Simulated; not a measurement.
Gas-phase electronic energies from the program, PBE0-D4/def2-TZVP geometries. CCSD(T)/CBS is the MP2 limit (def2-TZVPP, def2-QZVPP) plus CCSD(T) − MP2 in def2-TZVPP, frozen cores. This one scheme is used for every species. Functionals use def2-TZVPP. B3LYP here is the variant with VWN-RPA as its local correlation; programs differ in this. HSE06 is defined as in plane-wave codes. Each species was taken in one conformer, which may not be the lowest.

Consider the cleavage of the Si–Si bond: `CO[SiH]([SiH3])S` + `O[Si]O` → `O[Si]O[SiH3]` + `CO[SiH2]S`.

`CO[SiH]([SiH3])S`:

```xyz
13

C     0.497   -0.103   -2.297
O    -0.079   -0.443   -1.053
Si    0.491    0.098    0.387
Si   -0.891   -0.826    2.024
S     0.519    2.235    0.542
H     1.545   -0.421   -2.348
H     0.449    0.976   -2.472
H    -0.062   -0.615   -3.080
H     1.936   -0.236    0.540
H    -0.322   -0.532    3.366
H    -2.237   -0.198    1.925
H    -1.028   -2.298    1.862
H    -0.818    2.363    0.603
```

`O[Si]O`:

```xyz
5

O     1.217    0.453   -0.711
Si    0.688   -0.306    0.646
O    -0.950   -0.252    0.365
H     0.552    0.752   -1.341
H    -1.507   -0.647    1.041
```

`O[Si]O[SiH3]`:

Cartesian coordinates in Å:
```
O 0.100 1.775 2.141
Si -0.632 0.373 1.698
O 0.004 0.141 0.187
Si -0.040 -0.891 -1.095
H 0.710 2.188 1.521
H -0.508 -0.149 -2.292
H -0.962 -2.024 -0.822
H 1.328 -1.413 -1.337
```

`CO[SiH2]S`:

```xyz
10

C     0.214   -1.616    0.398
O    -0.391   -0.552   -0.302
Si   -0.187    1.017    0.126
S    -1.013    2.282   -1.360
H     0.068   -2.529   -0.180
H     1.290   -1.454    0.529
H    -0.241   -1.753    1.385
H     1.266    1.273    0.312
H    -0.925    1.352    1.371
H    -0.081    1.979   -2.280
```

```
             level  ΔE (kcal/mol)  difference from CCSD(T)/CBS
       LDA (SPW92)          -15.0                          6.2
            PBE-D4          -14.8                          6.4
         revPBE-D4          -14.9                          6.3
           BLYP-D4          -19.5                          1.7
         r2SCAN-D4          -19.5                          1.7
            B97M-V          -20.2                          1.0
           PBE0-D4          -16.9                          4.3
          B3LYP-D4          -21.0                          0.2
        r2SCANh-D4          -19.9                          1.3
        r2SCAN0-D4          -20.4                          0.8
          HSE06-D4          -16.9                          4.3
          BHLYP-D4          -23.7                         -2.5
      CAM-B3LYP-D4          -22.7                         -1.5
           ωB97M-V          -21.8                         -0.6
            B2PLYP          -22.9                         -1.7
          PBE-QIDH          -20.6                          0.6
               PBE          -15.5                          5.7
            revPBE          -15.8                          5.4
              PBE0          -17.7                          3.5
             B3LYP          -22.2                         -1.0
           r2SCANh          -20.1                          1.1
           r2SCAN0          -20.7                          0.5
             HSE06          -17.6                          3.6
             BHLYP          -24.9                         -3.7
         CAM-B3LYP          -23.5                         -2.3
           LC-ωPBE          -19.6                          1.6
RPA@PBE/def2-TZVPP          -22.2                         -1.0
       HF/def2-SVP          -26.8                         -5.6
      MP2/def2-SVP          -22.2                         -1.0
     CCSD/def2-SVP          -21.7                         -0.5
  CCSD(T)/def2-SVP          -21.0                          0.2
     HF/def2-TZVPP          -28.8                         -7.6
    MP2/def2-TZVPP          -23.0                         -1.8
SCS-MP2/def2-TZVPP          -24.5                         -3.3
CCSD(T)/def2-TZVPP          -21.6                         -0.4
     HF/def2-QZVPP          -29.5                         -8.3
    MP2/def2-QZVPP          -23.0                         -1.8
SCS-MP2/def2-QZVPP          -24.4                         -3.2
      HF/CBS(def2)          -29.6                         -8.4
    CCSD/CBS(def2)          -22.3                         -1.1
       CCSD(T)/CBS          -21.2                            0
```

Largest T1 diagnostic among the species: 0.015.

The D4 term adds +1.2 kcal/mol with B3LYP and +0.7 kcal/mol with PBE0; it sums over pairs of atoms, weighted by their polarisabilities, and B3LYP, whose exchange is more repulsive, gets the larger term. From r2SCAN to r2SCAN0 (25 % exact exchange), in def2-TZVPP and without D4, ΔE moves by −1.0 kcal/mol.

CCSD(T)/CBS has its own doubt, a few kJ/mol and more with outer-core shells, so smaller differences from it don't rank the levels.

Wall times of runs on species here (5 to 13 atoms): HSE06-D4/def2-TZVPP single point, 0.75 s on 2 threads; CCSD(T)/def2-TZVPP single point (4 runs), 2 s to 7.9 min each on 2 to 4 threads, plus one NVIDIA H100 GPU for 2 of the runs; BHLYP-D4/def2-TZVPP single point (4 runs), 0.7 to 17 s each on 2 to 4 threads; r2SCAN-D4/def2-TZVPP single point (4 runs), 1.2 to 18 s each on 2 to 4 threads; wB97M-V/def2-TZVPP single point (4 runs), 2.4 to 39 s each on 2 to 4 threads; MP2/def2-QZVPP single point, 96 s on 4 threads. The processor was AMD EPYC 7R13 (where recorded). Some hosts and some GPUs were shared with other jobs. The program was a development build.
